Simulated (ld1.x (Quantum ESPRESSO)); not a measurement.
Np: TM pseudisation with LDA (PZ), fully relativistic reference atom.

ld1.x (Quantum ESPRESSO) 7.5 input, shortened:

```
&input
   title='Np', zed=93., rel=2, dft='PZ', iswitch=3,
   config='[Rn] 5f4 6d1 7s2 7p0', rel_dist='average'
 /
 &inputp
   pseudotype=2, tm=.true., lloc=0,
   nlcc=.true.
 /
4
7P  2  1   0.00   0.00  4.20  4.20  0.0
6D  3  2   1.00   0.00  3.80  3.80  0.0
5F  4  3   4.00   0.00  0.35  0.35  0.0
7S  1  0   2.00   0.00  2.55  2.55  0.0
 &test
   configts(1)='5f4 6d1 7s2 7p0'
 /
```

Open shells are filled in proportion to 2j + 1 (rel_dist='average').

(1) Is a potential produced?

Answers

(1) No. ld1.x (Quantum ESPRESSO) 7.5 stopped with "run_pseudo: Errors in PS-KS equation": the pseudo-atom solver did not find the valence states with the expected number of nodes, which is the usual sign of a ghost state. The 5f radius of 0.35 bohr lies inside the outermost node of the all-electron wave at 0.43 bohr. Before that it printed "Warning: n=4, l=3 expected 0 nodes, found 1".

Timing: the calculation behind this lasted 1.2 s of wall time on one thread (processor not recorded).
